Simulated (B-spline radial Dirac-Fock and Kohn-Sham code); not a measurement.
The computed values come from a radial atomic solver: Dirac-Fock (average of configuration) total-energy differences with a finite nucleus, the Breit interaction including its frequency dependence, and self-energy and vacuum-polarisation corrections. Free neutral atoms.

**Question.** Order these X-ray lines by photon energy, lowest first.
A. Ce Lγ2
B. Cm Mα1
C. Hf Lα1
D. Cs Lβ6
E. Cu Kα1
F. Ba Lη

**Answer.** B (3537.7 eV), F (4329.0 eV), D (4772.0 eV), A (6318.2 eV), C (7898.4 eV), E (8047.2 eV).
